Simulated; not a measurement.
Species: cyclopentadiene, C₅H₆ (charge 0, singlet). 
Coordinates optimised at B3LYP-D3(BJ)/def2-TZVP:
```xyz
11

C     -0.9587     0.7443    -0.1965
C      0.3189     1.1575    -0.1459
C      1.2075    -0.0245     0.1102
C      0.2403    -1.1689     0.1970
C     -1.0077    -0.7043     0.0170
H     -1.8248     1.3680    -0.3667
H      0.6778     2.1685    -0.2663
H      1.7887     0.0918     1.0330
H      1.9409    -0.1676    -0.6925
H      0.5305    -2.1930     0.3766
H     -1.9147    -1.2920     0.0253
```

Basis-set convergence of Hartree-Fock and MP2 correlation energies (hartree) with the program. Correlated levels leave the core frozen unless marked. No spin-orbit coupling. No relativistic terms.

The Hartree-Fock reference is unstable (checked in the largest basis), which strains HF and MP2. 

| basis | functions | E(HF) | E(corr, MP2) |
|---|---|---|---|
| cc-pVDZ | 100 | -192.80855 | -0.66295 |
| cc-pVTZ | 234 | (withheld) | (withheld) |

Question: Complete the blanks.

Answer: 
- cc-pVTZ, E(HF): -192.85812
- cc-pVTZ, E(corr, MP2): -0.80503
